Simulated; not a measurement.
Results of a calculation; reference values are marked as such.
Excited configurations of No IV: one electron is placed in a higher orbital outside [Rn] 5f12. The ground configuration is [Rn] 5f13. Code: a radial shooting solver on a logarithmic mesh with Libxc functionals. Model: scalar-relativistic Kohn-Sham, BLYP, spin-unpolarised, spherical densities, finite nucleus; Fermi nuclear charge, rms radius 5.9 fm (estimated from 0.836 A^(1/3) + 0.57 fm). Excitation = E - E(ground); binding = E(ion) - E, where the ion is the core of charge +4; n* = 4/sqrt(2 binding) in atomic units, and the quantum defect is n - n*.

outer orbital  excitation (eV)  binding (eV)     n*  quantum defect  eigenvalue (eV)
6d                      14.538        30.515  2.671           3.329          -25.431
6f                      31.033        14.020  3.940           2.060          -11.590
7s                      13.625        31.428  2.632           4.368          -27.439
7p                      21.974        23.079  3.071           3.929          -20.015
7d                      29.882        15.171  3.788           3.212          -13.195
7f                      35.759         9.294  4.840           2.160           -7.996

The Delta-SCF ionisation energy is 45.053 eV (NIST Atomic Spectra Database: 41.5 eV, semi-empirical). Self-interaction in the functional shifts the binding energies and quantum defects, so they are the method's values and not measured ones. Spin polarisation and multiplet splitting are left out, so open shells lie too high by an amount that depends on their filling. Spin-orbit splitting is averaged out at the scalar-relativistic level.

Beside tabulated values, note that spin-unpolarised runs miss the spin-polarisation part of the exchange energy of open shells, and scalar-relativistic runs lack spin-orbit coupling.

Timing: 8 timed runs behind this took 0.14 to 0.19 s of wall time each (median 0.14 s), on one thread (processor not recorded).
